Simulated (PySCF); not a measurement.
An unknown gives this computed stick spectrum. Method: PySCF, TDDFT wB97X-D/def2-SVPD, vertical, gas phase, core orbitals frozen in the response. Geometries: GFN2-xTB, one conformer each.

```
state  E (eV)       f  main configurations (H = HOMO, L = LUMO)
   S1    5.74   0.030                                 H→L (86%)
   S2    6.56   0.017                  H→L+1 (64%), H→L+2 (17%)
   S3    6.87  0.0042     H→L+2 (32%), H→L+3 (31%), H→L+4 (22%)
   S4    7.00   0.024                  H→L+4 (45%), H→L+3 (42%)
   S5    7.08   0.018     H→L+2 (30%), H→L+4 (18%), H-1→L (13%)
   S6    7.13   0.024                  H-1→L (49%), H-2→L (22%)
   S7    7.51   0.069                  H-2→L (58%), H-1→L (26%)
   S8    7.54   0.076                  H→L+5 (57%), H→L+7 (15%)
```

Orbital energies (eV): HOMO-3 -11.07, HOMO-2 -9.91, HOMO-1 -9.75, HOMO -7.94, LUMO 1.87, LUMO+1 2.34, LUMO+2 2.70.

Problem. Which structure fits?
A. `CN1C=CC=C1O[SiH3]`
B. `[H]/N=C/CCO[SiH2]C#C`
C. `CN(C)[C@@H]1CC[SiH2]1`

Solution. C. Its S1, at 5.74 eV, is the highest among the candidates; the nearest of the others has S1 at 5.39 eV. S1 is HOMO→LUMO (86%). Löwdin shares by element: HOMO nitrogen 54%, carbon 24% or more (atoms not listed hold the other 22%); LUMO silicon 30%, hydrogen 20% or more, carbon 10% or more (atoms not listed hold the other 40%). At the same level the other candidates give, for their lowest levels:
- `[H]/N=C/CCO[SiH2]C#C`: 5.26 eV (f 0.002); 6.01 eV (f 0.001); 6.40 eV (f 0.002); 6.55 eV (f 0.001); 7.03 eV (f 0.003); T1 4.51 eV; HOMO -9.24, LUMO 1.18 eV
- `Cn1cccc1O[SiH3]`: 5.39 eV (f 0.000); 6.13 eV (f 0.130); 6.20 eV (f 0.107); 6.46 eV (f 0.004); 6.65 eV (f 0.036); T1 4.42 eV; HOMO -7.39, LUMO 1.82 eV

Shape of the structure used: `[CH3:1][N:2]([CH3:3])[C@@H:4]1[CH2:5][CH2:6][SiH2:7]1`: C1–N2–C4–C5 168°.
Triplets come from the Tamm–Dancoff approximation.

Run times: 3 timed runs behind this (TDDFT wB97X-D/def2-SVPD; inputs of 17 to 20 atoms) took 91 s to 2.5 min of wall time each, on one thread of Arm Neoverse N1 or Intel Xeon at 2.5 GHz. The hosts were shared with other jobs.
